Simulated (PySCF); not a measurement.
# Dipole moment and polarisability of `C=CC(=C)/C=N/[SiH3]`

Species: C₅H₉NSi.
Structure used (GFN2-xTB), in Å, numbered top down from 1:
```
atom  x, y, z in Å
C1    -1.6436    1.4689    0.0011
C2    -1.8629    0.1679   -0.1388
C3    -0.8603   -0.8924   -0.1029
C4    -1.2292   -2.1658   -0.3154
C5     0.5557   -0.6348    0.1689
N6     1.0305    0.4721    0.5253
Si7    2.6022    1.0263    0.9293
H8    -0.6571    1.8596    0.1715
H9    -2.4556    2.1755   -0.0492
H10   -2.8719   -0.1904   -0.3114
H11   -2.2551   -2.4351   -0.5027
H12   -0.5179   -2.9747   -0.2979
H13    1.1862   -1.5293    0.0462
H14    3.6966    0.0490    0.8548
H15    2.8306    2.1100   -0.0245
H16    2.4442    1.5022    2.3018
```

Level: CAM-B3LYP/def2-SVPD (PySCF), static field, nuclei fixed, core orbitals frozen in the response. The polarisability tensor in these axes (au):

```
x   108.40  15.02  11.02
y    15.02 124.82  10.92
z    11.02  10.92  68.43
```

Question: Diagonalise the tensor; give its mean and Δα, where Δα² is half the sum of the squared differences of the eigenvalues.

Answer: Principal values 64.72, 99.89 and 137.03 au; mean 100.55 au = 14.90 Å³ = 16.58 × 10⁻⁴⁰ C²·m²/J; Δα = 62.63 au (62 % of the mean).

Question: What is the dipole moment, and where does it point?

Answer: (-0.25, -1.50, -0.37) D, 1.57 D in size, pointing from the negative to the positive side. Measured along this direction, the outermost atoms are H15 and H16 at the negative end and H12 at the positive end.

Question: Sum over states: ᾱ = Σ f/ω², ω in Eh. What share falls to these 8 lowest TDDFT singlets (eV, f)? 3.72, 0.0003; 5.11, 0.2736; 5.71, 0.0032; 6.20, 0.1559; 6.32, 0.1049; 6.48, 0.4550; 6.81, 0.0022; 7.27, 0.0009.

Answer: They add up to 20.86 au, 20.7 % of the 100.55 au; the largest single term is 8.02 au, from the state at 6.48 eV. Terms in order: 0.02, 7.75, 0.07, 3.00, 1.95, 8.02, 0.03, 0.01 au. Higher excitations give the rest. The strengths listed sum to 0.996.

Question: Refractivity n − 1 of an ideal gas of it at 298.15 K and 1 atm, from the electronic α?

Answer: N = p/kT = 2.4615 × 10¹⁹ cm⁻³, so n − 1 = 2π × N × 14.90 × 10⁻²⁴ cm³ = 2304 × 10⁻⁶ at long wavelengths.

Question: Orientational against electronic polarisability at 298 K (dilute gas, rigid molecules)?

Answer: In Gaussian units μ²/3kT = 19.99 Å³ against 14.90 Å³, a ratio of 1.34; the Debye molar polarisation (4π/3)N_A(α + μ²/3kT) is 88.0 cm³/mol, leaving out the vibrational part.

Question: Along which axes do the principal values lie, and how far do the nuclei extend along each?

Answer: Largest value along (0.52, 0.83, 0.21), where the nuclei span 6.50 Å; middle along (0.83, -0.55, 0.10), 6.37 Å; least along (-0.20, -0.13, 0.97), 2.41 Å. 

One conformer (not necessarily the lowest) at the GFN2-xTB geometry, without solvent, vibrations or thermal averaging.

These values come from a run that also computed excited states. Time: 48 s of wall time. Hardware: one thread of an Arm Neoverse V1, on a shared host.
